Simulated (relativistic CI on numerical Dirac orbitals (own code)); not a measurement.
# Sensitivity of the levels of Ds⁷²⁺ to α and to the nuclear radius

Calculated at this level of theory: Dirac-Coulomb-Breit CI, separate exchange-only KLI orbitals for each configuration, derivatives by finite differences, unscaled Slater integrals, QED left out (own radial code, finite nucleus).

Configuration list (outside the closed core [Ar] 3d10): 4s2 4p6 4d2, 4s2 4p6 4d 4f, 4s2 4p5 4d3, 4s 4p6 4d2 4f, 4s2 4p6 4f 5s, 4s2 4p6 4f2, 4s 4p6 4f3, 4p6 4d4, 4p5 4d5. Double excitations out of closed p, d and f shells are left out; levels of such configurations are missing from the list, as are those of other unlisted configurations, and high levels can miss mixing partners.

With x = (α/α₀)² − 1 an excitation energy changes as ω = ω₀ + qx; K = 2q/ω₀ is the relative enhancement. Terms are leading LS components, so labels can repeat. The field-shift factor is F = δν/δ⟨r²⟩ for the transition from the lowest level.

Lowest level 4s2 4p6 4d2 3F_2.

```csv
Level,ω₀ (cm⁻¹),q (cm⁻¹),K,F (GHz/fm²)
4s2 4p6 4d2 3P_0,130087,11360,0.175,5.77
4s2 4p6 4d2 3F_3,1171696,1.254e+06,2.14,308
4s2 4p6 4d2 3P_2,1227881,1.254e+06,2.04,311
4s2 4p6 4d2 3P_1,1252014,1.259e+06,2.01,313
4s2 4p6 4d2 1G_4,1253739,1.253e+06,2,313
4s2 4p6 4d2 3F_4,2388646,2.507e+06,2.1,618
4s2 4p5 4d3 3D°_2,2428900,251000,0.207,344
4s2 4p6 4d2 1D_2,2435089,2.512e+06,2.06,622
4s2 4p5 4d3 3P°_1,2475213,266200,0.215,356
4s2 4p5 4d3 3P°_0,2480068,250500,0.202,358
4s2 4p5 4d3 3F°_3,2496460,248600,0.199,341
4s2 4p6 4d2 1S_0,2558703,2.513e+06,1.96,623
4s2 4p5 4d3 5F°_3,3533421,1.497e+06,0.847,645
```

At this charge energies of transitions that change n are usually good to better than 1 %, and those within a shell (Δn = 0) to a few per cent.
